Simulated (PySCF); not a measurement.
# [OsO2(CN)2]2+ at several levels of theory

Computed with PySCF 2.14.0 (density fitting, no spin-orbit coupling) at the geometry relaxed with BP86:

```xyz
7
[OsO2(CN)2]2+ (singlet)
Os    0.0000    0.0000    0.1779
O     0.9884    0.9884    1.1217
O    -0.9884   -0.9884    1.1217
C     1.1240   -1.1240   -0.9568
N     1.7774   -1.7774   -1.7306
C    -1.1240    1.1240   -0.9568
N    -1.7774    1.7774   -1.7306
```

| level | basis | state | HOMO (eV) | gap (eV) | charge on Os1 (e) | dipole about the centre of mass (D) | largest force component (eV/Å) |
| --- | --- | --- | --- | --- | --- | --- | --- |
| BP86 | Os def2-SVP with ECP60, O def2-SVP, C def2-SVP, N def2-SVP | singlet | -21.22 | 1.61 | 1.34 | 2.44 | 0.02 |
| BP86 | Os x2c-SVPall, O x2c-SVPall, C x2c-SVPall, N x2c-SVPall | singlet | -21.30 | 1.57 | 0.99 | 2.53 | 0.43 |

Charges are Mulliken's, which hang on the basis. The relaxation used the grid (50, 194), these runs (75, 302) or, all-electron (x2c bases, spin-free X2C Hamiltonian), (99, 590).

Q: Order these levels, in the first row's basis, by the HOMO–LUMO gap they give here, smallest first.
A. M06-L
B. CAM-B3LYP
C. HF
D. TPSSh

A: A (1.77 eV), D (2.24 eV), B (4.90 eV), C (6.94 eV).

Q: And their other results?

A: 
```tsv
level	state	HOMO (eV)	gap (eV)	charge on Os1 (e)	dipole about the centre of mass (D)	largest force component (eV/Å)
TPSSh	singlet	-21.66	2.24	1.47	2.38	0.87
CAM-B3LYP	singlet	-23.39	4.90	1.46	2.04	2.23
M06-L	singlet	-21.48	1.77	1.62	2.38	1.01
HF	singlet	-24.07	6.94	1.82	2.34	6.34
```

In the first row's basis the gap widens with exact exchange: 1.6 to 1.8 eV for BP86, M06-L (none); 2.2 eV for TPSSh (a fixed share); 4.9 to 6.9 eV for CAM-B3LYP, Hartree–Fock (rising or full at long range).

Cost: 6 timed runs behind this (inputs of 7 atoms) took 3.1 to 45 s of wall time each (median 10 s), on 2 threads of Arm Neoverse V2. The hosts were shared with other jobs, which can slow a run.
